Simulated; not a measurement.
Th+, 89 electrons, occupied as [Rn] 5f1 6d1 7s1 (not the ground configuration).

All-electron calculation, Dirac Kohn-Sham, PBEsol, spin-unpolarised, spherical densities, finite nucleus; open shells fill j = l - 1/2 first; Fermi nuclear charge, rms radius 5.7848 fm. Program: a radial shooting solver on a logarithmic mesh with Libxc functionals.

Energy parts (eV):
| part | energy |
|---|---|
| total | -721517.62 |
| kinetic | 872386.66 |
| electron-nucleus | -1851590.94 |
| Hartree | 270005.85 |
| exchange-correlation | -12319.19 |

Orbitals (lengths in bohr, moments of r in powers of bohr):
| orbital | occ. | eigenvalue (eV) | <r^4> | small-component weight |
|---|---|---|---|---|
| 1s1/2 | 2 | -109630.6 | 2.207e-07 | 1.21e-01 |
| 2s1/2 | 2 | -20310.65 | 0.00003027 | 2.84e-02 |
| 2p1/2 | 2 | -19590.78 | 0.00001739 | 2.85e-02 |
| 2p3/2 | 4 | -16159.95 | 0.00003172 | 2.43e-02 |
| 3s1/2 | 2 | -5090.100 | 0.001079 | 9.70e-03 |
| 3p1/2 | 2 | -4758.703 | 0.0009171 | 9.67e-03 |
| 3p3/2 | 4 | -3973.025 | 0.001422 | 8.43e-03 |
| 3d3/2 | 4 | -3436.471 | 0.0009059 | 8.33e-03 |
| 3d5/2 | 6 | -3275.146 | 0.001028 | 8.01e-03 |
| 4s1/2 | 2 | -1279.852 | 0.02221 | 3.49e-03 |
| 4p1/2 | 2 | -1130.828 | 0.02273 | 3.39e-03 |
| 4p3/2 | 4 | -928.2636 | 0.03402 | 2.91e-03 |
| 4d3/2 | 4 | -687.6299 | 0.03631 | 2.71e-03 |
| 4d5/2 | 6 | -650.1476 | 0.04066 | 2.59e-03 |
| 4f5/2 | 6 | -334.3898 | 0.04574 | 2.25e-03 |
| 4f7/2 | 8 | -324.8351 | 0.04837 | 2.20e-03 |
| 5s1/2 | 2 | -282.7765 | 0.4190 | 1.09e-03 |
| 5p1/2 | 2 | -225.9094 | 0.5113 | 9.99e-04 |
| 5p3/2 | 4 | -179.4895 | 0.7748 | 8.40e-04 |
| 5d3/2 | 4 | -96.0837 | 1.393 | 6.52e-04 |
| 5d5/2 | 6 | -89.2942 | 1.582 | 6.17e-04 |
| 5f5/2 | 1 | -7.1094 | 34.23 | 2.26e-04 |
| 5f7/2 | 0 | -6.5335 | 41.13 | 2.14e-04 |
| 6s1/2 | 2 | -48.7259 | 10.50 | 2.59e-04 |
| 6p1/2 | 2 | -32.6755 | 17.49 | 2.05e-04 |
| 6p3/2 | 4 | -25.2084 | 29.25 | 1.60e-04 |
| 6d3/2 | 1 | -7.9327 | 190.5 | 6.68e-05 |
| 6d5/2 | 0 | -7.4251 | 226.5 | 6.09e-05 |
| 7s1/2 | 1 | -8.8917 | 424.3 | 4.18e-05 |

The highest occupied level is 5f5/2 at -7.109 eV. The configuration is held as typed, so some empty levels lie below it. The electron density at the nucleus is 5.209e+06 e/bohr^3.

The run behind this took 0.22 s of wall time on one thread of Intel Xeon Platinum 8375C. The host was shared with other jobs, which can slow a run.
